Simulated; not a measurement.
Spin states of boric acid, started from a rough parent molecule geometry. Each multiplicity (1, 3) was relaxed separately from this start (or a copy with other small noise):

```xyz
7

O     -1.2236    -0.9456    -0.0660
B     -0.1084    -0.2216     0.0250
O     -0.1902     1.1459     0.1126
O      1.0581    -0.8659    -0.1243
H     -2.0056    -0.4145     0.0040
H      0.6092     1.6536     0.1409
H      1.8605    -0.3519    -0.0922
```

Charge 0. Energies are electronic, without zero-point terms. Runs at multiplicity 5 are not shown (unconverged, doubtful or too high), so this orders the listed states alone. The multiplicity alone is fixed; the spatial state is the one that the search reached.

Results with PBE0/def2-TZVP (unrestricted):

```
state    ΔE (kcal/mol)  <S²>  point group                                             bonding                              Hessian
-------  -------------  ----  -----------  --------------------------------------------------  -----------------------------------
singlet            0.0  0.00           Cs                                          same bonds                              minimum
triplet          115.6  2.00           Cs  complex of BH2O3 + H (closest contact H···H 2.5 Å)  minimum of the loosely bound pieces
```

- singlet: Distances (Å): O1–B2 1.360, O1–H5 0.959, B2–O3 1.376, B2–O4 1.367, O3–H6 0.957, O4–H7 0.957; angles (°): B2–O1–H5 111.7, O1–B2–O3 118.3, O1–B2–O4 116.5, O3–B2–O4 125.2, B2–O3–H6 115.8, B2–O4–H7 115.4.
- triplet: Bond lengths (Å): O1–B2 1.361, O1–H5 0.959, B2–O3 1.369, B2–O4 1.360, O4–H7 0.960; angles (°): B2–O1–H5 114.3, O1–B2–O3 120.4, O1–B2–O4 119.2, O3–B2–O4 120.5, B2–O4–H7 114.3; closest contact between the pieces: H6···H7 2.46.

singlet: This is the Cs conformer, with H6 and H7 turned towards each other, not the lowest (C3h) conformer of boric acid; ΔE is measured from this Cs minimum.
triplet: Which piece holds the spin is not read from the run.
triplet: Distances between the pieces and their soft modes are only loosely converged.
